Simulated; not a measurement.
Cost and result for the atomization energy of `F[Si]1(Cl)CO[SiH2]1` (10 atoms, 10 bonds).

Cartesian coordinates in Å:
```
F -1.7636 1.4818 0.9287
Si -0.9210 0.1548 0.6677
Cl -1.9228 -1.3641 1.5993
C -0.4853 -0.1814 -1.1552
O 0.9517 -0.2355 -1.0163
Si 1.3981 0.1495 0.5518
H -0.7668 0.6243 -1.8404
H -0.8524 -1.1280 -1.5597
H 2.1595 1.4243 0.6365
H 2.2025 -0.9257 1.1877
```

Total charge 0; spin multiplicity 1. Geometry: relaxed with PBE0-D4/def2-TZVP. Program: an electronic-structure code. All runs use 4 threads of a server CPU on a shared host. Times are those of one run each, without the atoms' runs, and a repeat can differ threefold. Electronic energies, without spin–orbit coupling; frozen cores. CCSD(T)/CBS adds CCSD(T) − MP2 in def2-TZVPP to the MP2 limit, and its time is that of the two runs behind it. T1 = 0.013. B3LYP takes the VWN-RPA correlation (the form of Gaussian; ORCA's B3LYP/G).

CCSD(T)/CBS is a level of theory with its own doubt, some kJ/mol a heavy atom from the limit and from the frozen cores, so smaller differences don't rank the functionals.

| level | functions | wall time | atomization (kcal/mol) | difference from CCSD(T)/CBS | per bond |
| --- | --- | --- | --- | --- | --- |
| revPBE-D4/def2-TZVPP | 275 | 3.8 s | 878.3 | -11.4 | -1.1 |
| PBE-D4/def2-TZVPP (with forces) | 275 | 3.9 s | 902.3 | 12.6 | 1.3 |
| BHLYP-D4/def2-TZVPP | 275 | 6 s | 855.1 | -34.6 | -3.5 |
| PBE0-D4/def2-TZVPP | 275 | 7.5 s | 884.7 | -5.0 | -0.5 |
| B2PLYP/def2-TZVPP | 275 | 9 s | 873.8 | -15.9 | -1.6 |
| CCSD(T)/def2-SVP | 116 | 9.5 s | 814.6 | -75.1 | -7.5 |
| B3LYP-D4/def2-TZVPP (with forces) | 275 | 10 s | 880.9 | -8.8 | -0.9 |
| r2SCANh-D4/def2-TZVPP | 275 | 10 s | 884.6 | -5.1 | -0.5 |
| ωB97X-V/def2-TZVPP | 275 | 13 s | 894.0 | 4.3 | 0.4 |
| B97M-V/def2-TZVPP | 275 | 14 s | 892.9 | 3.2 | 0.3 |
| MP2/def2-QZVPP | 501 | 39 s | 902.9 | 13.2 | 1.3 |
| CCSD(T)/def2-TZVPP | 275 | 6.4 min | 861.0 | -28.7 | -2.9 |
| CCSD(T)/CBS(def2) | – | 7.1 min | 889.7 | 0.0 | 0.0 |

From PBE to PBE0 (25 % exact exchange), in def2-TZVPP and without D4, the atomization energy moves by −16.6 kcal/mol: exact exchange takes away binding that semilocal exchange gives to molecules. The D4 term adds +11.1 kcal/mol with B3LYP and +5.8 kcal/mol with PBE0; it sums over pairs of atoms, weighted by their polarisabilities, and B3LYP, whose exchange is more repulsive, gets the larger term. Leaving LDA and LC-ωPBE aside and taking each functional with its dispersion term where it has one, the values spread over 47.2 kcal/mol, from BHLYP-D4 to PBE-D4. LDA lies +125.4 kcal/mol from PBE without D4, its usual overbinding.
